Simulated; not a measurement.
The lutetium ion Lu2+, 69 electrons, occupied as [Kr] 4d10 4f14 5s1.5 5p6 6s1 5d0.5 (fractional occupations, a model configuration). Calculated with a radial shooting solver on a logarithmic mesh with Libxc functionals: Dirac Kohn-Sham, PBEsol, spin-unpolarised, spherical densities, finite nucleus; open shells fill j = l - 1/2 first; Fermi nuclear charge, rms radius 5.37 fm.

Unscreened Slater integrals over Kohn-Sham orbitals (cm^-1). Large and small components are both included. Empty in this configuration: 5d5/2.

integral          value
F0(6s1/2,6s1/2)   65636
F0(6s1/2,5d3/2)   74706
G2(6s1/2,5d3/2)   22770
F0(6s1/2,4f7/2)   85491
G3(6s1/2,4f7/2)  3309.0
F0(6s1/2,4f5/2)   85594
G3(6s1/2,4f5/2)  3216.8
F0(6s1/2,5d5/2)   74190
G2(6s1/2,5d5/2)   23812
F0(5d3/2,5d3/2)   95443
F2(5d3/2,5d3/2)   49015
F0(5d3/2,4f7/2)  123410
F2(5d3/2,4f7/2)   29029
G3(5d3/2,4f7/2)   11057
G5(5d3/2,4f7/2)  8325.6
F0(5d3/2,4f5/2)  123650
F2(5d3/2,4f5/2)   28519
G1(5d3/2,4f5/2)   13398
G3(5d3/2,4f5/2)   10628
F0(5d3/2,5d5/2)   94153
F2(5d3/2,5d5/2)   48335
G2(5d3/2,5d5/2)   48302
G4(5d3/2,5d5/2)   31569
F0(4f7/2,4f7/2)  285200
F2(4f7/2,4f7/2)  133660
F4(4f7/2,4f7/2)   83497
F6(4f7/2,4f7/2)   59968
F0(4f7/2,4f5/2)  287800
F2(4f7/2,4f5/2)  135020
F4(4f7/2,4f5/2)   84369
G2(4f7/2,4f5/2)  134590
G4(4f7/2,4f5/2)   84116
G6(4f7/2,4f5/2)   60424
F0(4f7/2,5d5/2)  120410
F2(4f7/2,5d5/2)   27524
F4(4f7/2,5d5/2)   13109
G1(4f7/2,5d5/2)   12966
G3(4f7/2,5d5/2)   10263
G5(4f7/2,5d5/2)  7747.6
F0(4f5/2,4f5/2)  290460
F2(4f5/2,4f5/2)  136430
F4(4f5/2,4f5/2)   85282
F0(4f5/2,5d5/2)  120630
F2(4f5/2,5d5/2)   27029
F4(4f5/2,5d5/2)   12761
G1(4f5/2,5d5/2)   12289
G3(4f5/2,5d5/2)  9841.8
G5(4f5/2,5d5/2)  7454.9
F0(5d5/2,5d5/2)   92921
F2(5d5/2,5d5/2)   47735
F4(5d5/2,5d5/2)   31194

Time and hardware: the calculation behind this needed 0.24 s on one thread of Arm Neoverse N1. The host was shared with other jobs, which can slow a run.
